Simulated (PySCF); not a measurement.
# Correlation energy of Po⁻ (polonium, charge -1)

[Xe] 4f14 5d10 6s2 6p5, 2P determinant. Computed with PySCF 2.14 in aug-cc-pwCVTZ-DK3 (11s10p8d5f1g, 125 functions), with the spin-free X2C one-electron Hamiltonian (Gaussian nucleus). Frozen: [Xe] 4f14 5d10; 7 electrons correlated.

| level | correlation energy (mhartree) |
| --- | --- |
| CCSD | -122.33 |
| (T) | -5.32 |
| CCSD(T) | -127.65 |

Diagnostics: T1 = 0.0091, D1 = 0.0203, largest double amplitude 0.027.

Spin-orbit coupling, absent here, splits the open shell strongly.

Cost of the coupled-cluster step: about 60 core-seconds, for 7 correlated electrons.
